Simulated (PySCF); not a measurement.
**HAt and its ions**

PBE0; PySCF, scalar-relativistic core potentials, basis sets H def2-SVPD, At def2-SVPD with ECP60. Neutral (UKS): singlet (closed shell), Re = 1.706 Å, ωe = 2173 cm⁻¹, De = 3.02 eV, HOMO -7.52 eV, LUMO -1.23 eV.

HAt⁻ (UKS): doublet (σ ↑), Re = 2.426 Å, ωe = 572 cm⁻¹. The energies at the minima are -263.08350 hartree for HAt and -263.09647 for HAt⁻.

Problem. Work out the adiabatic electron affinity, without and with harmonic zero-point energies (1 hartree = 27.2114 eV, 1 eV = 8065.5 cm⁻¹), and the change of the bond length.

Solution. At PBE0: 0.01297 hartree = 0.353 eV between the minima; the zero-point term (2173.0 − 572.0)/2 cm⁻¹ = +0.099 eV makes it 0.452 eV. Re changes by +72.0 pm against the neutral. The electron enters a σ orbital, and the ion is left as a loose complex of an ion and an atom.

These are scalar-relativistic numbers at best; spin–orbit coupling would shift them, the dissociation energy most. States were picked by a PBE0 search and need not be the measured ground states.
